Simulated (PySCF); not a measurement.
PySCF input file for GaH3OSe2, SMILES [OH][Ga]([SeH])[SeH], ωB97X/def2-TZVP. Coordinates come from a B3LYP-D3(BJ)/def2-SVP optimisation. One conformer was computed; it need not be the lowest.

```python
import numpy as np
from pyscf import gto, scf, dft, lo
from pyscf.data import radii
from pyscf.prop.polarizability import rks as pol

mol = gto.M(
    atom='''
    Ga   -0.54662152    0.00396813   -0.00000000
    O    -2.33136321    0.12515180    0.00000000
    H    -2.81265325   -0.71187923    0.00000000
    Se    0.50603855   -2.09334404    0.00000000
    H     1.84695445   -1.47806102   -0.00000000
    Se    0.51475823    2.08167173    0.00000000
    H     1.85478136    1.46257242   -0.00000001
    ''',
    basis='def2-TZVP',
    charge=0,
    spin=0,
    symmetry=True,
    max_memory=1600,
    verbose=4,
)
mf = dft.RKS(mol, xc='wb97x').density_fit(auxbasis='def2-universal-jkfit')
mf.grids.level = 3
mf.conv_tol = 1e-10
mf.max_cycle = 100
mf.kernel()
mf.analyze()

# [left out here: the lines that compute and print the populations, bond orders and multipoles]
```

Log of the run:

```
PySCF version 2.14.0

[INPUT] verbose = 4
[INPUT] num. atoms = 7
[INPUT] num. electrons = 110
[INPUT] charge = 0
[INPUT] spin (= nelec alpha-beta = 2S) = 0
[INPUT] symmetry True subgroup None
[INPUT] Mole.unit = angstrom
[INPUT] Symbol           X                Y                Z      unit          X                Y                Z       unit  Magmom
[INPUT]  1 Ga    -0.546621520000   0.003968130000   0.000000000000 AA   -1.032964966593   0.007498678927   0.000000000000 Bohr   0.0
[INPUT]  2 O     -2.331363210000   0.125151800000   0.000000000000 AA   -4.405637963787   0.236502625996   0.000000000000 Bohr   0.0
[INPUT]  3 H     -2.812653250000  -0.711879230000   0.000000000000 AA   -5.315144325868  -1.345256778466   0.000000000000 Bohr   0.0
[INPUT]  4 Se     0.506038550000  -2.093344040000   0.000000000000 AA    0.956274267972  -3.955846920091   0.000000000000 Bohr   0.0
[INPUT]  5 H      1.846954450000  -1.478061020000   0.000000000000 AA    3.490238075047  -2.793130523195   0.000000000000 Bohr   0.0
[INPUT]  6 Se     0.514758230000   2.081671730000   0.000000000000 AA    0.972752075066   3.933789450950   0.000000000000 Bohr   0.0
[INPUT]  7 H      1.854781360000   1.462572420000  -0.000000010000 AA    3.505028791348   2.763861311142  -0.000000018897 Bohr   0.0

nuclear repulsion = 846.51423304621
point group symmetry = Cs
symmetry origin: [ 4.81021180e-09  1.03075980e-09 -1.71793284e-10]
symmetry axis x: [ 1.00000000e+00 -1.57067870e-09 -2.17638867e-10]
symmetry axis y: [-1.57067870e-09 -1.00000000e+00  4.85450276e-11]
symmetry axis z: [2.17638867e-10 4.85450283e-11 1.00000000e+00]
num. orbitals of irrep A' = 132
num. orbitals of irrep A" = 61
number of shells = 71
number of NR pGTOs = 376
number of NR cGTOs = 193
basis = def2-TZVP
ecp = {}


[settings echo left out]
init E= -6803.05190882767
HOMO (A") = -0.3045963749474  LUMO (A') = -0.0589465420240742  gap/eV = 6.68447
cycle= 1 E= -6805.05013195327  delta_E=   -2  |g|=  1.1  |ddm|=  2.3
HOMO (A") = -0.262154647491161  LUMO (A') = -0.00389995134352553  gap/eV = 7.02747
cycle= 2 E= -6804.95371752796  delta_E= 0.0964  |g|= 1.41  |ddm|= 1.19
HOMO (A") = -0.347873657918437  LUMO (A') = 0.017343724803124  gap/eV = 9.93807
cycle= 3 E= -6805.22974842455  delta_E= -0.276  |g|= 0.113  |ddm|= 0.674
HOMO (A") = -0.350524987091134  LUMO (A') = 0.0242215220630222  gap/eV = 10.19737
cycle= 4 E= -6805.23190724071  delta_E= -0.00216  |g|= 0.0449  |ddm|= 0.0848
HOMO (A") = -0.350754306572114  LUMO (A') = 0.0242426996482322  gap/eV = 10.20419
cycle= 5 E= -6805.23223522863  delta_E= -0.000328  |g|= 0.0163  |ddm|= 0.0317
HOMO (A") = -0.350513601918247  LUMO (A') = 0.0251541990712045  gap/eV = 10.22244
cycle= 6 E= -6805.23228296201  delta_E= -4.77e-05  |g|= 0.00371  |ddm|= 0.014
HOMO (A") = -0.35018421014089  LUMO (A') = 0.0254774223312415  gap/eV = 10.22227
cycle= 7 E= -6805.23228832456  delta_E= -5.36e-06  |g|= 0.000878  |ddm|= 0.00599
HOMO (A") = -0.350301842943401  LUMO (A') = 0.0254153069944266  gap/eV = 10.22378
cycle= 8 E= -6805.23228862502  delta_E= -3e-07  |g|= 0.000282  |ddm|= 0.00137
HOMO (A") = -0.350288359022259  LUMO (A') = 0.0254202599381484  gap/eV = 10.22355
cycle= 9 E= -6805.23228865902  delta_E= -3.4e-08  |g|= 0.000109  |ddm|= 0.000444
HOMO (A") = -0.350287862000373  LUMO (A') = 0.0254270785534705  gap/eV = 10.22372
cycle= 10 E= -6805.23228866446  delta_E= -5.45e-09  |g|= 2.27e-05  |ddm|= 0.000181
HOMO (A") = -0.350288379105836  LUMO (A') = 0.0254247114241737  gap/eV = 10.22367
cycle= 11 E= -6805.23228866494  delta_E= -4.79e-10  |g|= 9.95e-06  |ddm|= 5.39e-05
HOMO (A") = -0.35028777188872  LUMO (A') = 0.0254251487638908  gap/eV = 10.22367
cycle= 12 E= -6805.23228866501  delta_E= -6.91e-11  |g|= 2.46e-06  |ddm|= 1.86e-05
HOMO (A") = -0.350287666746523  LUMO (A') = 0.025425067721814  gap/eV = 10.22366
Extra cycle  E= -6805.232288665  delta_E= 1.27e-11  |g|= 1.54e-06  |ddm|= 5.18e-06
converged SCF energy = -6805.232288665
**** SCF Summaries ****
Total Energy =                       -6805.232288664999032
Nuclear Repulsion Energy =             846.514233046210052
One-electron Energy =               -11167.021035636407760
Two-electron Energy =                 3515.274513925198335
Two-electron Coulomb Energy =         3774.528739296673848
DFT Exchange-Correlation Energy =     -259.254225371475570
HOMO-LUMO gap [eV] =                    10.223664250247667
Wave-function symmetry = A'
occupancy for each irrep:     A'   A"
                              40   15
**** MO energy ****
MO #1 (A' #1), energy= -453.689937283163 occ= 2
MO #2 (A' #2), energy= -453.686248818904 occ= 2
MO #3 (A' #3), energy= -372.411103655081 occ= 2
MO #4 (A' #4), energy= -58.0991030354153 occ= 2
MO #5 (A' #5), energy= -58.0953711209673 occ= 2
MO #6 (A' #6), energy= -52.1522894387897 occ= 2
MO #7 (A' #7), energy= -52.151251857273 occ= 2
MO #8 (A" #1), energy= -52.1494931520294 occ= 2
MO #9 (A' #8), energy= -52.1485692910966 occ= 2
MO #10 (A' #9), energy= -52.1475345440879 occ= 2
[...]
pop of  0 Ga 2s           1.99963
pop of  0 Ga 3s           1.99661
pop of  0 Ga 4s           0.92078
pop of  0 Ga 5s           0.00676
pop of  0 Ga 6s           0.00088
pop of  0 Ga 2px          1.99996
pop of  0 Ga 2py          1.99996
pop of  0 Ga 2pz          1.99996
pop of  0 Ga 3px          1.99983
pop of  0 Ga 3py          1.99982
pop of  0 Ga 3pz          1.99984
pop of  0 Ga 4px          0.43770
pop of  0 Ga 4py          0.60366
pop of  0 Ga 4pz          0.36214
pop of  0 Ga 5px          0.01000
pop of  0 Ga 5py          0.01639
pop of  0 Ga 5pz          0.00163
pop of  0 Ga 6px          0.00026
pop of  0 Ga 6py          0.00061
pop of  0 Ga 6pz          0.00012
pop of  0 Ga 3dxy         1.99854
pop of  0 Ga 3dyz         1.99911
pop of  0 Ga 3dz^2        1.99754
pop of  0 Ga 3dxz         1.99936
pop of  0 Ga 3dx2-y2      1.99716
pop of  0 Ga 4dxy         0.00441
pop of  0 Ga 4dyz         0.00314
pop of  0 Ga 4dz^2        0.00135
pop of  0 Ga 4dxz         0.00517
pop of  0 Ga 4dx2-y2      0.00288
pop of  0 Ga 5dxy         0.00276
pop of  0 Ga 5dyz         0.00283
pop of  0 Ga 5dz^2        0.00123
pop of  0 Ga 5dxz         0.00467
pop of  0 Ga 5dx2-y2      0.00113
pop of  0 Ga 6dxy         0.00072
pop of  0 Ga 6dyz         0.00021
pop of  0 Ga 6dz^2        0.00031
pop of  0 Ga 6dxz         0.00016
pop of  0 Ga 6dx2-y2      0.00158
pop of  0 Ga 4f-3         0.00091
pop of  0 Ga 4f-2         0.00044
pop of  0 Ga 4f-1         0.00083
pop of  0 Ga 4f+0         0.00121
pop of  0 Ga 4f+1         0.00065
pop of  0 Ga 4f+2         0.00052
pop of  0 Ga 4f+3         0.00179
pop of  1 O 1s            1.99996
pop of  1 O 2s            1.64742
pop of  1 O 3s            0.00223
pop of  1 O 4s            0.00066
pop of  1 O 5s            0.00004
pop of  1 O 2px           1.57445
pop of  1 O 2py           1.60002
pop of  1 O 2pz           1.86107
pop of  1 O 3px           0.00452
pop of  1 O 3py           0.00355
pop of  1 O 3pz           0.00517
pop of  1 O 4px           0.00035
pop of  1 O 4py           0.00039
pop of  1 O 4pz           0.00016
pop of  1 O 3dxy          0.00225
pop of  1 O 3dyz          0.00139
pop of  1 O 3dz^2         0.00224
pop of  1 O 3dxz          0.00048
pop of  1 O 3dx2-y2       0.00300
pop of  1 O 4dxy          0.00008
pop of  1 O 4dyz          0.00009
pop of  1 O 4dz^2         0.00026
pop of  1 O 4dxz          0.00007
pop of  1 O 4dx2-y2       0.00025
pop of  1 O 4f-3          0.00004
pop of  1 O 4f-2          0.00003
pop of  1 O 4f-1          0.00019
pop of  1 O 4f+0          0.00010
pop of  1 O 4f+1          0.00011
pop of  1 O 4f+2          0.00000
pop of  1 O 4f+3          0.00035
pop of  2 H 1s            0.64451
pop of  2 H 2s            0.00667
pop of  2 H 3s            0.00563
pop of  2 H 2px           0.00117
pop of  2 H 2py           0.00108
pop of  2 H 2pz           0.00177
pop of  3 Se 1s           1.99997
pop of  3 Se 2s           1.99962
pop of  3 Se 3s           1.99873
pop of  3 Se 4s           1.72257
pop of  3 Se 5s           0.00165
pop of  3 Se 6s           0.00158
pop of  3 Se 2px          1.99998
pop of  3 Se 2py          1.99998
pop of  3 Se 2pz          1.99999
pop of  3 Se 3px          1.99977
pop of  3 Se 3py          1.99979
pop of  3 Se 3pz          1.99983
pop of  3 Se 4px          1.10092
pop of  3 Se 4py          1.46790
pop of  3 Se 4pz          1.86960
pop of  3 Se 5px          0.01046
pop of  3 Se 5py          0.00200
pop of  3 Se 5pz          0.00083
pop of  3 Se 6px          0.00046
pop of  3 Se 6py          0.00038
pop of  3 Se 6pz          0.00020
pop of  3 Se 3dxy         1.99981
pop of  3 Se 3dyz         1.99988
pop of  3 Se 3dz^2        1.99986
pop of  3 Se 3dxz         1.99987
pop of  3 Se 3dx2-y2      1.99981
pop of  3 Se 4dxy         0.00764
pop of  3 Se 4dyz         0.00435
pop of  3 Se 4dz^2        0.00552
pop of  3 Se 4dxz         0.00019
pop of  3 Se 4dx2-y2      0.00476
pop of  3 Se 5dxy         0.00019
pop of  3 Se 5dyz         0.00033
pop of  3 Se 5dz^2        0.00029
pop of  3 Se 5dxz         0.00005
pop of  3 Se 5dx2-y2      0.00092
pop of  3 Se 6dxy         0.00002
pop of  3 Se 6dyz         0.00001
pop of  3 Se 6dz^2        0.00003
pop of  3 Se 6dxz         0.00001
pop of  3 Se 6dx2-y2      0.00003
pop of  3 Se 4f-3         0.00020
pop of  3 Se 4f-2         0.00003
pop of  3 Se 4f-1         0.00055
pop of  3 Se 4f+0         0.00052
pop of  3 Se 4f+1         0.00033
pop of  3 Se 4f+2         0.00002
pop of  3 Se 4f+3         0.00021
pop of  4 H 1s            0.91784
pop of  4 H 2s            0.00553
pop of  4 H 3s            0.00067
pop of  4 H 2px           0.00338
pop of  4 H 2py           0.00091
pop of  4 H 2pz           0.00075
pop of  5 Se 1s           1.99997
pop of  5 Se 2s           1.99962
pop of  5 Se 3s           1.99873
pop of  5 Se 4s           1.71988
pop of  5 Se 5s           0.00144
pop of  5 Se 6s           0.00158
pop of  5 Se 2px          1.99998
pop of  5 Se 2py          1.99998
pop of  5 Se 2pz          1.99999
pop of  5 Se 3px          1.99977
pop of  5 Se 3py          1.99979
pop of  5 Se 3pz          1.99983
pop of  5 Se 4px          1.09094
pop of  5 Se 4py          1.45651
pop of  5 Se 4pz          1.86556
pop of  5 Se 5px          0.01108
pop of  5 Se 5py          0.00210
pop of  5 Se 5pz          0.00072
pop of  5 Se 6px          0.00050
pop of  5 Se 6py          0.00029
pop of  5 Se 6pz          0.00020
pop of  5 Se 3dxy         1.99981
pop of  5 Se 3dyz         1.99988
pop of  5 Se 3dz^2        1.99986
pop of  5 Se 3dxz         1.99987
pop of  5 Se 3dx2-y2      1.99981
pop of  5 Se 4dxy         0.00791
pop of  5 Se 4dyz         0.00462
pop of  5 Se 4dz^2        0.00562
pop of  5 Se 4dxz         0.00026
pop of  5 Se 4dx2-y2      0.00465
pop of  5 Se 5dxy         0.00015
pop of  5 Se 5dyz         0.00035
pop of  5 Se 5dz^2        0.00030
pop of  5 Se 5dxz         0.00006
pop of  5 Se 5dx2-y2      0.00087
pop of  5 Se 6dxy         0.00002
pop of  5 Se 6dyz         0.00002
pop of  5 Se 6dz^2        0.00003
pop of  5 Se 6dxz         0.00001
pop of  5 Se 6dx2-y2      0.00003
pop of  5 Se 4f-3         0.00019
pop of  5 Se 4f-2         0.00003
pop of  5 Se 4f-1         0.00054
pop of  5 Se 4f+0         0.00052
pop of  5 Se 4f+1         0.00032
pop of  5 Se 4f+2         0.00002
pop of  5 Se 4f+3         0.00025
pop of  6 H 1s            0.92489
pop of  6 H 2s            0.00526
pop of  6 H 3s            0.00067
pop of  6 H 2px           0.00343
pop of  6 H 2py           0.00090
pop of  6 H 2pz           0.00078
 [note: PySCF takes these on meta-Lowdin orbitals]
 ** Mulliken atomic charges  **
charge of    0Ga =      0.61286
charge of    1O =     -0.71096
charge of    2H =      0.33917
charge of    3Se =     -0.20163
charge of    4H =      0.07093
charge of    5Se =     -0.17445
charge of    6H =      0.06407
Dipole moment(X, Y, Z, Debye):  0.95507, -1.31237, -0.00000
Mulliken charges [ 0.4606 -0.5494  0.3213 -0.2381  0.1186 -0.2233  0.1104] spin [0. 0. 0. 0. 0. 0. 0.]
lowdin charges [-0.3152 -0.2084  0.17    0.1086  0.0577  0.1329  0.0545] spin [0. 0. 0. 0. 0. 0. 0.]
meta_lowdin charges [ 0.6129 -0.711   0.3392 -0.2016  0.0709 -0.1744  0.0641] spin [0. 0. 0. 0. 0. 0. 0.]
IAO charges [ 0.6866 -0.7599  0.3566 -0.2106  0.0584 -0.1818  0.0507] spin [0. 0. 0. 0. 0. 0. 0.]
bond order Ga1-O2: Mayer 1.128, Wiberg (Lowdin) 1.546
bond order O2-H3: Mayer 0.885, Wiberg (Lowdin) 1.043
bond order Ga1-Se4: Mayer 1.141, Wiberg (Lowdin) 1.645
bond order Se4-H5: Mayer 0.956, Wiberg (Lowdin) 0.995
bond order Ga1-Se6: Mayer 1.165, Wiberg (Lowdin) 1.663
bond order Ga1-H7: Mayer 0.017, Wiberg (Lowdin) 0.101
bond order Se6-H7: Mayer 0.954, Wiberg (Lowdin) 0.994
dipole / D [ 0.9551 -1.3124 -0.    ] traceless quadrupole (Buckingham) / D A [[ 6.5333  6.7285 -0.    ]
 [ 6.7285 -4.2631 -0.    ]
 [-0.     -0.     -2.2702]]
ESP charges [ 0.4044 -0.5876  0.402  -0.2509  0.1246 -0.1896  0.097 ]
Isotropic polarizability 84.9171944208
Polarizability anisotropy 46.1100328862
```

Self-consistency was reached.

Cost: around 100 core-seconds (rough).
